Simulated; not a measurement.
Consider the ligand exchange at the Si–C bond: `CC#C[SiH2]C` + `S[SiH](Cl)Cl` → `C[SiH2]S[SiH](Cl)Cl` + `C#CC`.

Computed with an electronic-structure code on PBE0-D4/def2-TZVP structures; ΔE is electronic, products minus reactants. CCSD(T)/CBS is the MP2 limit (def2-TZVPP, def2-QZVPP) plus CCSD(T) − MP2 in def2-TZVPP, frozen cores. This one scheme is used for every species. Functionals use def2-TZVPP. Each species was taken in one conformer, which may not be the lowest.

| level | ΔE (kJ/mol) |
| --- | --- |
| PBE0 | -24.2 |
| MP2/def2-QZVPP | -33.0 |

**Question.** What does CCSD(T)/CBS give? (Estimate.)

**Answer.** The program gave: -30.9 kJ/mol. The listed levels differ from it by 6.7, -2.1 kJ/mol.

Largest T1 diagnostic among the species: 0.011.

In def2-TZVPP, CCSD(T) changes the Hartree–Fock value by −12.5 kJ/mol (the triples alone add −2.4 kJ/mol) and MP2 changes it by −16.6 kJ/mol. The D4 term adds −15.4 kJ/mol with B3LYP and −8.8 kJ/mol with PBE0; it sums over pairs of atoms, weighted by their polarisabilities, and B3LYP, whose exchange is more repulsive, gets the larger term.

B3LYP here is the variant with VWN-RPA as its local correlation; programs differ in this.

CCSD(T)/CBS has its own doubt, a few kJ/mol and more with outer-core shells, so smaller differences from it don't rank the levels.

Wall times of runs on species here (6 to 13 atoms): PBE0-D4/def2-TZVPP single point (4 runs), 0.75 to 2.9 s each on 2 to 4 threads, plus one NVIDIA H100 GPU for one of the runs; PBE0-D4/def2-TZVP vibrational analysis (2 runs), 21 to 68 s each on 2 to 4 threads. They ran on various AMD EPYC and Arm Neoverse processors (where recorded). Some hosts and some GPUs were shared, so the times are rough. The program was a development build.
